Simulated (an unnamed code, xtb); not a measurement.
One start, two levels: C4H8Si, drawn as C[C@@H]1[C][C@H]1[SiH3].

```xyz
13

C      0.2347    -0.6828    -0.1813
C      1.4777     0.1871    -0.2616
C      0.1116     0.8283    -0.0898
C     -0.4029     1.5177    -1.3501
Si     0.1039    -1.5863     1.4529
H     -0.0435    -1.1592    -1.1449
H     -0.0703     1.2763     0.9104
H     -1.5125     1.5235    -1.3345
H     -0.0418     2.5671    -1.3648
H     -0.0601     1.0110    -2.2787
H      0.8968    -2.8227     1.3891
H      0.6108    -0.7388     2.5433
H     -1.3044    -1.9209     1.7102
```
Charge 0, spin multiplicity 1.

With GFN2-xTB in xtb the first stationary point (minimum) lies 4.83 kcal/mol below the start; the intended bonds are there; point group C1.

What does PBE0/def2-TZVP, restricted in the unnamed code give from the same start?

The same connectivity: the first stationary point (minimum) lies 4.88 kcal/mol below the start; the intended bonds are there; point group C1.
Bond lengths (Å): C1–C2 1.462, C1–C3 1.506, C1–Si5 1.865, C1–H6 1.093, C2–C3 1.481, C3–C4 1.507, C3–H7 1.088, C4–H8 1.093, C4–H9 1.092, C4–H10 1.092, Si5–H11 1.485, Si5–H12 1.485, Si5–H13 1.486; angles (°): C2–C1–C3 59.9, C2–C1–Si5 122.3, C2–C1–H6 112.2, C3–C1–Si5 118.1, C3–C1–H6 124.0, Si5–C1–H6 111.4, C1–C2–C3 61.6, C1–C3–C2 58.6, C1–C3–C4 125.1, C1–C3–H7 113.3, C2–C3–C4 116.7, C2–C3–H7 116.4, C4–C3–H7 115.0, C3–C4–H8 110.8 (the first ones only). The multiplicity was held at 1; other spin states were not compared, and one may lie lower.
PBE0: Another start of this set ends 83.9 kcal/mol lower at this level (CC1=C[SiH2]C1; Cs). Bonds are judged by distance (1.2 times the sum of covalent radii, 1.32 for bridging hydrogen, 1.5 where pieces are held stiffly; atoms across a flat four-ring of two O, N, S or halogen bridges, and doubly bridged s-block atoms, are not joined).
